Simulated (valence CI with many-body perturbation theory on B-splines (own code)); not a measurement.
Forbidden lines of Lv74+

Method: relativistic CI+MBPT: six valence electrons over a frozen Dirac-Fock core [Kr], a basis of 7 s, 7 p, 8 d, 6 f, 4 g, 1 h functions for each j, with the one-electron correlation potential Σ1, the two-electron term Σ2, the three-electron term Σ3, Breit, model QED; selected CI, second order for the rest, scaled by the run's own slope (own B-spline code, finite nucleus).

No measured spectrum was set against this ion. As an estimate, large intervals hold to a few tenths of a per cent, small ones and those within an open d or f shell to about a per cent. Among the levels kept, up to 480 cm⁻¹ of a level comes from second order outside the variational space, and about a tenth of that is noise between levels of different J, which matters for small intervals. The list stops below the first excitations out of the core. Only levels of the ground parity were solved; by the run's estimate the other parity begins above the list, which can be wrong where configurations are misplaced. The start configuration was taken from a lighter ion of the sequence.

Lines 1 to 26 of 26 in falling wavelength, among levels below 270.90 eV, chosen from the decays that carry over 1 % of a level's rate. Wavelengths and rates use the calculated energies. Electric multipoles are in the length gauge with retardation, E1 and E2 with the static RPA response of the core. M1 uses the relativistic operator with retardation. Weak lines are less certain than strong ones. Lines between different terms over intervals too small for the method are left out, as are lines whose strength nearly cancels. The highest levels of a list are the least certain. Branching is blank where the lifetime is uncertain.

Levels are named by their leading jj configuration (3d3/2^4 stands for four electrons in 3d with j = 3/2), which in mixed levels can hold well under half, so a name can repeat and another be missing. Letters in brackets count levels of one name in rising energy.

| λ vac (Å) | Upper | Lower | Type | A (s⁻¹) | Branch % |
| --- | --- | --- | --- | --- | --- |
| 2093 | (4d3/2^4 4d5/2^2) J=2 | (4d3/2^4 4d5/2^2) J=4 | E2 | 1.94e-02 | 100.0 |
| 866.1 | (4d3/2^3 4d5/2^3) J=0 | (4d3/2^3 4d5/2^3) J=1 [a] | M1 | 1.80e+04 |  |
| 818.4 | (4d3/2^4 4d5/2^2) J=0 | (4d3/2^4 4d5/2^2) J=2 | E2 | 8.37e+00 | 100.0 |
| 76.27 | (4d3/2^3 4d5/2^3) J=1 [a] | (4d3/2^4 4d5/2^2) J=0 | M1 | 1.26e+07 | 14.5 |
| 71.25 | (4d3/2^3 4d5/2^3) J=3 [a] | (4d3/2^4 4d5/2^2) J=2 | M1 | 2.06e+07 | 27.9 |
| 69.77 | (4d3/2^3 4d5/2^3) J=1 [a] | (4d3/2^4 4d5/2^2) J=2 | M1 | 7.42e+07 | 85.5 |
| 68.91 | (4d3/2^3 4d5/2^3) J=3 [a] | (4d3/2^4 4d5/2^2) J=4 | M1 | 5.30e+07 | 71.9 |
| 68.87 | (4d3/2^3 4d5/2^3) J=4 [a] | (4d3/2^4 4d5/2^2) J=4 | M1 | 6.32e+07 | 99.9 |
| 68.16 | (4d3/2^3 4d5/2^3) J=1 [b] | (4d3/2^4 4d5/2^2) J=0 | M1 | 2.97e+07 | 94.6 |
| 67.63 | (4d3/2^3 4d5/2^3) J=2 [b] | (4d3/2^4 4d5/2^2) J=0 | E2 | 7.09e+04 | 1.7 |
| 66.89 | (4d3/2^3 4d5/2^3) J=2 [a] | (4d3/2^4 4d5/2^2) J=2 | M1 | 3.87e+07 | 99.6 |
| 66.64 | (4d3/2^3 4d5/2^3) J=5 | (4d3/2^4 4d5/2^2) J=4 | M1 | 1.36e+07 | 98.9 |
| 66.64 | (4d3/2^3 4d5/2^3) J=5 | (4d3/2^4 4d5/2^2) J=4 | E2 | 1.45e+05 | 1.1 |
| 66.53 | (4d3/2^3 4d5/2^3) J=6 | (4d3/2^4 4d5/2^2) J=4 | E2 | 2.09e+04 | 100.0 |
| 66.42 | (4d3/2^3 4d5/2^3) J=3 [b] | (4d3/2^4 4d5/2^2) J=2 | M1 | 6.30e+06 | 29.7 |
| 64.57 | (4d3/2^3 4d5/2^3) J=0 | (4d3/2^4 4d5/2^2) J=2 | E2 | 5.15e+05 |  |
| 64.38 | (4d3/2^3 4d5/2^3) J=3 [b] | (4d3/2^4 4d5/2^2) J=4 | M1 | 1.47e+07 | 69.2 |
| 64.38 | (4d3/2^3 4d5/2^3) J=3 [b] | (4d3/2^4 4d5/2^2) J=4 | E2 | 2.12e+05 | 1.0 |
| 62.92 | (4d3/2^3 4d5/2^3) J=1 [b] | (4d3/2^4 4d5/2^2) J=2 | M1 | 1.55e+06 | 5.0 |
| 62.84 | (4d3/2^3 4d5/2^3) J=4 [b] | (4d3/2^4 4d5/2^2) J=2 | E2 | 2.57e+04 | 3.1 |
| 62.66 | (4d3/2^3 4d5/2^3) J=3 [c] | (4d3/2^4 4d5/2^2) J=2 | M1 | 7.52e+06 | 56.6 |
| 62.47 | (4d3/2^3 4d5/2^3) J=2 [b] | (4d3/2^4 4d5/2^2) J=2 | M1 | 3.93e+06 | 92.5 |
| 61.01 | (4d3/2^3 4d5/2^3) J=4 [b] | (4d3/2^4 4d5/2^2) J=4 | M1 | 6.79e+05 | 82.5 |
| 61.01 | (4d3/2^3 4d5/2^3) J=4 [b] | (4d3/2^4 4d5/2^2) J=4 | E2 | 1.08e+05 | 13.1 |
| 60.84 | (4d3/2^3 4d5/2^3) J=3 [c] | (4d3/2^4 4d5/2^2) J=4 | M1 | 5.67e+06 | 42.7 |
| 60.66 | (4d3/2^3 4d5/2^3) J=2 [b] | (4d3/2^4 4d5/2^2) J=4 | E2 | 2.27e+05 | 5.3 |

Cost: the run behind this took 13 min of wall time on one thread of Intel Xeon at 2.3 GHz. The host was shared with other jobs.
